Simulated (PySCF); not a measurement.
Precursor series Hf OH-OCH3. Gas-phase values, no solvent. One relaxed conformer stands for each flexible species; it need not be the lowest.

Method: PySCF with TPSSh-D3(BJ)/def2-TZVP // BP86-D3(BJ)/def2-SVP. 

```csv
species,charge on the central atom (Mulliken) (e),LUMO (eV)
1 of 4 OH replaced by OCH3 ([Hf(OH)3(OCH3)]),1.61,-0.12
2 of 4 OH replaced by OCH3 ([Hf(OH)2(OCH3)2]),1.57,-0.09
3 of 4 OH replaced by OCH3,1.54,(withheld)
4 of 4 OH replaced by OCH3 ([Hf(OCH3)4]),1.50,(withheld)
```

Problem. Some entries are withheld; supply them.

Solution. 
- 3 of 4 OH replaced by OCH3, LUMO (eV): -0.06
- 4 of 4 OH replaced by OCH3 ([Hf(OCH3)4]), LUMO (eV): -0.01
